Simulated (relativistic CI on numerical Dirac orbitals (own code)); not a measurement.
Calculated at this level of theory: Dirac-Coulomb-Breit CI, separate exchange-only KLI orbitals for each configuration, model QED (radiative potential, 1s self-energy scaled to tabulated hydrogen-like ionisation energies), unscaled Slater integrals (own radial code, finite nucleus).

The strongest absorption lines from the ground level of an ion, among the configurations computed and to levels below about 406 eV (vacuum wavelength in Å, gf): 30.673 (0.059), 31.787 (0.47), 32.062 (0.49), 32.142 (2.5), 32.836 (0.11), 32.957 (0.42), 33.006 (1.2), 33.128 (0.052).

**Question.** Which ion is it?
A. Es51+
B. Lr55+
C. Es53+
D. Es49+

**Answer.** A. Es51+ has 48 electrons and the ground level 4s2.4p6.4d10.4f2 3H_4; the strongest line goes to 4s2.4p6.4d9.4f3 3I°_5. The pattern of lines fixes the number of electrons, and along that sequence the line energies rise steadily with the charge (about as its square where n changes within one kind of shell, about linearly where n is kept but much faster in heavy ions where fine structure, which grows about as Z⁴, sets the gap, and irregularly where shells cross), which fixes Z. Configurations outside the model, such as inner-shell arrays, can give stronger lines. At this charge energies of transitions that change n are usually good to better than 1 %, and those within a shell (Δn = 0) to a few per cent.

LS names give the leading component of a level, which can be under half, so a name can repeat, a term be missing and a line seem to break the LS rules.

Timing: the run behind this needed 2 s (wall time) on one thread (processor not recorded).
